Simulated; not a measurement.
All-electron atom: Np2+ in [Rn] 5f5.

Method: Dirac Kohn-Sham, PBE, spin-unpolarised, spherical densities, finite nucleus; open shells fill j = l - 1/2 first; Fermi nuclear charge, rms radius 5.7436 fm; computed with a radial shooting solver on a logarithmic mesh with Libxc functionals.

Energy parts (hartree):
part                       energy
total                 -28859.4675
kinetic                35496.1057
electron-nucleus      -74585.9494
Hartree                10718.4143
exchange-correlation    -488.0381

Orbitals (lengths in bohr, moments of r in powers of bohr; <r^-3> diverges for s and p1/2):
| orbital | occ. | eigenvalue (hartree) | <1/r> | <r> | <r^-3> | <r^4> | small-component weight |
|---|---|---|---|---|---|---|---|
| 1s1/2 | 2 | -4363.751 | 124.8 | 0.01344 | - | 1.853e-07 | 1.30e-01 |
| 2s1/2 | 2 | -818.6739 | 31.65 | 0.05562 | - | 0.00002500 | 3.08e-02 |
| 2p1/2 | 2 | -790.5987 | 31.64 | 0.04494 | - | 0.00001422 | 3.10e-02 |
| 2p3/2 | 4 | -642.1804 | 23.08 | 0.05531 | 36750 | 0.00002734 | 2.61e-02 |
| 3s1/2 | 2 | -207.6432 | 11.51 | 0.1448 | - | 0.0008884 | 1.06e-02 |
| 3p1/2 | 2 | -194.6723 | 11.42 | 0.1359 | - | 0.0007506 | 1.06e-02 |
| 3p3/2 | 4 | -160.3797 | 9.158 | 0.1545 | 9159 | 0.001208 | 9.13e-03 |
| 3d3/2 | 4 | -139.5903 | 9.062 | 0.1332 | 1632 | 0.0007627 | 9.02e-03 |
| 3d5/2 | 6 | -132.6714 | 8.610 | 0.1387 | 1248 | 0.0008736 | 8.66e-03 |
| 4s1/2 | 2 | -53.49619 | 4.934 | 0.3146 | - | 0.01794 | 3.86e-03 |
| 4p1/2 | 2 | -47.59276 | 4.827 | 0.3126 | - | 0.01819 | 3.76e-03 |
| 4p3/2 | 4 | -38.60437 | 4.049 | 0.3493 | 2430 | 0.02800 | 3.21e-03 |
| 4d3/2 | 4 | -29.13955 | 3.870 | 0.3456 | 407.0 | 0.02922 | 3.00e-03 |
| 4d5/2 | 6 | -27.49118 | 3.712 | 0.3566 | 302.7 | 0.03290 | 2.86e-03 |
| 4f5/2 | 6 | -15.04661 | 3.449 | 0.3448 | 75.19 | 0.03450 | 2.52e-03 |
| 4f7/2 | 8 | -14.61307 | 3.389 | 0.3502 | 70.27 | 0.03655 | 2.47e-03 |
| 5s1/2 | 2 | -12.19680 | 2.195 | 0.6542 | - | 0.3211 | 1.25e-03 |
| 5p1/2 | 2 | -9.88146 | 2.084 | 0.6796 | - | 0.3842 | 1.16e-03 |
| 5p3/2 | 4 | -7.73114 | 1.794 | 0.7591 | 578.6 | 0.5986 | 9.64e-04 |
| 5d3/2 | 4 | -4.32851 | 1.570 | 0.8493 | 80.14 | 1.019 | 7.67e-04 |
| 5d5/2 | 6 | -4.00996 | 1.510 | 0.8777 | 58.69 | 1.165 | 7.24e-04 |
| 5f5/2 | 5 | -0.52910 | 0.9377 | 1.448 | 6.042 | 16.13 | 3.06e-04 |
| 5f7/2 | 0 | -0.49647 | 0.9081 | 1.499 | 5.427 | 19.11 | 2.89e-04 |
| 6s1/2 | 2 | -2.19156 | 0.9148 | 1.456 | - | 8.076 | 2.97e-04 |
| 6p1/2 | 2 | -1.53096 | 0.8068 | 1.631 | - | 13.31 | 2.34e-04 |
| 6p3/2 | 4 | -1.19397 | 0.6862 | 1.874 | 86.30 | 23.36 | 1.77e-04 |

The highest occupied level is 5f5/2 at -14.398 eV. The density falls to 0.001 e/bohr^3 at r = 3.81 bohr.

Run time: the calculation behind this took 0.26 s of wall time on one thread (processor not recorded).
